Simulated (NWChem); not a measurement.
```csv
,SMILES,formula,geometry optimised at
A,S[Se]I,HSeSI,PBE0/def2-SVP
B,[SiH3][Be][SH],BeSiH4S,PBE0/def2-SVP
C,[OH][Be][OH],BeH2O2,PBE0/def2-SVP
D,[OH][Zn][OH],ZnH2O2,PBE0/def2-SVP
```

### Question
Rank by lowest singlet excitation energy, lowest first, as NWChem gives it at CAM-B3LYP/def2-SVPD, TDA; def2 core potentials past Kr. Flexible species stand in one conformer each, which need not be the lowest.

### Answer
A (2.48 eV), B (5.11 eV), D (5.84 eV), C (7.35 eV)
